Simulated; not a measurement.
Reactions of C2H8S2Si (`C[SiH](S)CS`).

Gas-phase electronic energies from the program, PBE0-D4/def2-TZVP geometries. CBS: MP2 limit from def2 TZ/QZ plus the TZ coupled-cluster correction, frozen cores. This one scheme is used for every species, atoms too. Functionals use def2-TZVPP. No spin–orbit coupling; open shells (•) take unrestricted orbitals. Spin–orbit coupling would lower the free atoms: a little for C, S, Si. One conformer a species, not always the lowest.

```json
{"reaction": "`C[SiH](S)CS` → 2 C• + 8 H• + 2 S• + Si•", "CCSD(T)/CBS(def2) (kcal/mol)": "1074.7"}
{"reaction": "`C[SiH](S)CS` → `C[SiH2]SSC`", "CCSD(T)/CBS(def2) (kcal/mol)": "6.1"}
{"reaction": "`C[SiH](S)CS` + `COBF` → `SC[SiH2]S` + `CCOBF`", "CCSD(T)/CBS(def2) (kcal/mol)": "7.9"}
{"reaction": "`C[SiH](S)CS` → `[SiH3]CSCS`", "CCSD(T)/CBS(def2) (kcal/mol)": "40.3"}
{"reaction": "`C[SiH](S)CS` + NH₃ → `C[SiH](N)S` + CH₃SH", "CCSD(T)/CBS(def2) (kcal/mol)": "?"}
{"reaction": "`C[SiH](S)CS` + `O[SiH3]` → `C[SiH](S)O[SiH3]` + CH₃SH", "CCSD(T)/CBS(def2) (kcal/mol)": "?"}
{"reaction": "`C[SiH](S)CS` + `FC1BO1` → `C[SiH](F)CS` + `SC1BO1`", "CCSD(T)/CBS(def2) (kcal/mol)": "-25.8"}
{"reaction": "`C[SiH](S)CS` → `[CH2]` (triplet) + `SC[SiH2]S`", "CCSD(T)/CBS(def2) (kcal/mol)": "115.2"}
{"reaction": "`C[SiH](S)CS` + H–F → `C[SiH](F)CS` + H₂S", "CCSD(T)/CBS(def2) (kcal/mol)": "?"}
{"reaction": "`C[SiH](S)CS` + `[NH2][Al]([OH])[SiH3]` → `C[O][Al]([NH2])[SiH3]` + `SC[SiH2]S`", "CCSD(T)/CBS(def2) (kcal/mol)": "25.9"}
```

**Question.** Fill in the missing values. (Best estimate.)

**Answer.** The calculation gave: `C[SiH](S)CS` + NH₃ → `C[SiH](N)S` + CH₃SH: -12.3 kcal/mol; `C[SiH](S)CS` + `O[SiH3]` → `C[SiH](S)O[SiH3]` + CH₃SH: -28.9 kcal/mol; `C[SiH](S)CS` + H–F → `C[SiH](F)CS` + H₂S: -18.4 kcal/mol.

Largest T1 diagnostic: 0.016, for `SC1BO1`.

Wall times of runs on species here (2 to 13 atoms): PBE0-D4/def2-TZVPP single point (19 runs), 0.15 to 8.5 s each on 2 to 4 threads, plus one NVIDIA H100 GPU for one of the runs; PBE0-D4/def2-TZVP vibrational analysis (14 runs), 1.2 s to 3 min each on 2 to 4 threads, plus one NVIDIA H100 GPU for one of the runs. They ran on various AMD EPYC, Arm Neoverse and Intel Xeon processors (where recorded). Some hosts and some GPUs were shared, so the times are rough. The program was a development build.
